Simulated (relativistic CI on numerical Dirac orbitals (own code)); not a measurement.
**Np6+: O4,5 absorption edge**

Computed with this model: Dirac-Coulomb-Breit CI, KLI orbitals optimised for each configuration, model QED, multiplet model of core-to-valence dipole absorption, unscaled Slater integrals; configurations [Rn] 5f → [Xe] 4f14 5d9 5f2 6s2 6p6; 10 K; Lorentzian 1 eV and Gaussian 0.3 eV FWHM. Energies are those of the free ion, without screening or charge transfer. The branching ratio is the share of the lower-energy edge in the whole absorption, uncertain by about 0.02 where the edges overlap. S is read from ⟨S²⟩ = S(S + 1).

Computed curve for free ion, scaled to 100 at the maximum (points under 2 are left out and the grid is thinned):

```
Energy (eV)  Intensity
     107.00        2.4
     107.50        2.7
     108.00        3.2
     108.50        2.8
     109.00        3.4
     109.50        3.5
     113.75        2.2
     114.25        2.3
     123.50        2.4
     124.00        3.1
     124.50        4.2
     125.00        6.2
     125.50       10.1
     126.00       19.2
     126.50       45.7
     127.00       96.0
     127.50       63.3
     128.00       25.7
     128.50       13.2
     129.00        8.5
     129.50        6.6
     130.00        6.0
     130.50        6.2
     131.00        7.4
     131.50       10.2
     132.00       17.0
     132.50       35.8
     133.00       72.5
     133.50       61.3
     134.00       64.1
     134.50       98.6
     135.00       78.6
     135.50       33.9
     136.00       16.3
     136.50        9.5
     137.00        6.2
     137.50        4.4
     138.00        3.3
     138.50        2.6
     139.00        2.1
```

The ground state has S = 0.50, and the centroid lies at 130.57 eV.
